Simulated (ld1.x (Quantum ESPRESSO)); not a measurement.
How hard is this polonium (Po) TM semilocal potential?

ld1.x (Quantum ESPRESSO) 7.5 input, shortened:

```
&input
   title='Po', zed=84., rel=1, dft='PZ', iswitch=3,
   config='[Xe] 4f14 5d10 6s2 6p4'
 /
 &inputp
   pseudotype=1, tm=.true., lloc=2,
   nlcc=.true., new_core_ps=.true., rcore=1.10
 /
3
6S  1  0   2.00   0.00  1.50  1.50  0.0
6P  2  1   4.00   0.00  2.50  2.50  0.0
5D  3  2  10.00   0.00  1.85  1.85  0.0
 &test
   configts(1)='5d10 6s2 6p4'
 /
```

The pseudo-atom Hamiltonian at the reference potential is diagonalised in spherical Bessel functions j_l(qr) that vanish at 20 bohr, with q² up to the cutoff. All-electron valence levels (Ry): 6s -1.2640, 6p -0.4275, 5d -2.4497.

Question: How do the lowest levels (Ry) of each channel move with the cutoff, and are there ghosts?

Answer:

| cutoff (Ry) | s #1 | p #1 | p #2 | d #1 | d #2 | Σ f·Δε (mRy) |
| --- | --- | --- | --- | --- | --- | --- |
| 8 | -1.1230 | -0.4139 | 0.0273 | -0.3860 | 0.0658 | 20973.9 |
| 12 | -1.1398 | -0.4250 | 0.0267 | -0.8971 | 0.0621 | 15785.0 |
| 18 | -1.1642 | -0.4268 | 0.0266 | -1.5941 | 0.0591 | 8758.6 |
| 30 | -1.2421 | -0.4275 | 0.0266 | -2.2343 | 0.0567 | 2198.7 |
| 40 | -1.2550 | -0.4275 | 0.0266 | -2.4156 | 0.0559 | 359.4 |
| 50 | -1.2569 | -0.4275 | 0.0266 | -2.4461 | 0.0557 | 50.3 |
| 60 | -1.2605 | -0.4275 | 0.0266 | -2.4494 | 0.0557 | 10.9 |
| 80 | -1.2620 | -0.4275 | 0.0266 | -2.4496 | 0.0557 | 5.9 |
| 110 | -1.2633 | -0.4275 | 0.0266 | -2.4497 | 0.0557 | 1.6 |
| 140 | -1.2635 | -0.4275 | 0.0266 | -2.4497 | 0.0557 | 0.9 |
| 180 | -1.2639 | -0.4275 | 0.0266 | -2.4497 | 0.0557 | 0.2 |
| 400 | -1.2640 | -0.4275 | 0.0266 | -2.4497 | 0.0557 | 0.0 |

Result: no extra level below or beside the all-electron valence levels (s, p, d tested); the semilocal form is local in each channel, so this says nothing of the separable form that plane-wave codes build from it; 10 mRy is reached at 70 Ry and 1 mRy at 140 Ry.

Cost: the run behind this needed 2.2 s on one thread (processor not recorded).
